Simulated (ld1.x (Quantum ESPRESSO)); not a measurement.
thallium: excitation energies, all-electron against PAW

| Quantity | Value |
| --- | --- |
| Element | thallium (Tl) |
| Generator | ld1.x (Quantum ESPRESSO) 7.5 |
| Type | PAW |
| Functional | PBE |
| Relativity | scalar-relativistic |
| Frozen core | [Xe] 4f14 5d10 |
| Valence charge | 3 |
| Reference configuration | 6s2 6p1 |
| Partial waves | 6s (bound): rcut 2.05, rcutus 2.30 bohr; 6s channel at 0.2 Ry: rcut 2.05, rcutus 2.30 bohr; 6p (bound): rcut 2.80, rcutus 3.25 bohr; 6p channel at 1.35 Ry: rcut 2.80, rcutus 3.25 bohr; 6d channel at 0.1 Ry: rcut 2.60, rcutus 3.30 bohr |
| Local potential | all-electron potential smoothed inside 3.25 bohr (lloc = -1) |
| Core correction | Bessel-smoothed model core, default radius (core density twice the valence density) |
| Augmentation charge | PSQ, inside the norm-conserving radii |

Energies are relative to the spin-unpolarised reference configuration 6s2 6p1; without spin polarisation the order of configurations can differ from experiment. Not all tests gave a result: test run stopped at test 7 of 7 (negative rho).

Its overlap operator is not positive definite in a basis up to 400 Ry (lowest eigenvalue s -0.89), so the file is unfit for use: the generalised eigenproblem breaks down once the basis is large enough, and its test numbers describe a broken file.

```csv
valence configuration,charge,ΔE all-electron (eV),error AE − PS (meV)
6s2 6p0,+1,5.167,-31
6s1 6p0,+2,25.947,-434
6s2 6p0.5,+0.5,1.853,-5.6
6s1 6p2,0,7.403,-53
6s1 6p1,+1,13.444,-146
6s2 6p1.3,-0.3,-0.494,-0.4
```

Levels in the configuration 6s2 6p0:

```
level  all-electron (eV)  pseudo (eV)
   6s            -16.309      -16.449
```

The ghost test of this file was not conclusive.

Timing: the run behind this took 2.7 s of wall time on one thread (processor not recorded).
